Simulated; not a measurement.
Isolated molecules relaxed with PBE0-D4/def2-TZVP; ΔE leaves out vibrations. CBS: MP2 limit from def2 TZ/QZ plus the TZ coupled-cluster correction, frozen cores. This one scheme is used for every species. Functionals use def2-TZVPP. B3LYP here is the variant with VWN-RPA as its local correlation; programs differ in this. HSE06 is defined as in plane-wave codes. Scalar relativity is left out up to krypton. One conformer a species, not always the lowest.

`[SiH3][O][Zn][O][SiH3]` + HCl → `[SiH3][O][Zn][Cl]` + silanol  (ligand exchange at a Zn–O bond)

```
             level  ΔE (kJ/mol)  difference from CCSD(T)/CBS
         revPBE-D4        -71.8                          0.9
            B97M-V        -72.8                         -0.1
          B3LYP-D4        -71.7                          1.0
           ωB97M-V        -75.9                         -3.2
            B2PLYP        -70.9                          1.8
               PBE        -75.2                         -2.5
            revPBE        -76.3                         -3.6
              BLYP        -70.9                          1.8
             HSE06        -80.3                         -7.6
             BHLYP        -79.9                         -7.2
           LC-ωPBE        -73.3                         -0.6
RPA@PBE/def2-TZVPP        -58.5                         14.2
SCS-MP2/def2-TZVPP        -64.3                          8.4
SCS-MP2/def2-QZVPP        -68.0                          4.7
      HF/CBS(def2)        -86.2                        -13.5
     MP2/CBS(def2)        -72.3                          0.4
       CCSD(T)/CBS        -72.7                            0
```

Largest T1 diagnostic among the species: 0.015.

From r2SCAN to r2SCAN0 (25 % exact exchange), in def2-TZVPP and without D4, ΔE moves by −4.8 kJ/mol. The D4 term adds +3.3 kJ/mol with B3LYP and +1.9 kJ/mol with PBE0; it sums over pairs of atoms, weighted by their polarisabilities, and B3LYP, whose exchange is more repulsive, gets the larger term. At CCSD(T), def2-SVP lies +20.8 kJ/mol from the extrapolated value and def2-TZVPP +6.8 kJ/mol.

Wall-clock times of runs on species here (2 to 11 atoms): CCSD(T)/def2-SVP single point (2 runs), 0.1 to 0.4 s each on 2 threads; PBE0-D4/def2-TZVPP single point (4 runs), 0.2 to 4.8 s each on 2 to 4 threads, plus one NVIDIA H100 GPU for one of the runs; B97M-V/def2-TZVPP single point (4 runs), 0.7 to 9 s each on 2 to 4 threads, plus one NVIDIA H100 GPU for one of the runs; PBE0-D4/def2-TZVP vibrational analysis (4 runs), 1.5 s to 2.7 min each on 2 to 4 threads, plus one NVIDIA H100 GPU for one of the runs. They ran on AMD EPYC 7R13 or Arm Neoverse V1 (where recorded). Some hosts and some GPUs were shared, and the program was a development build.
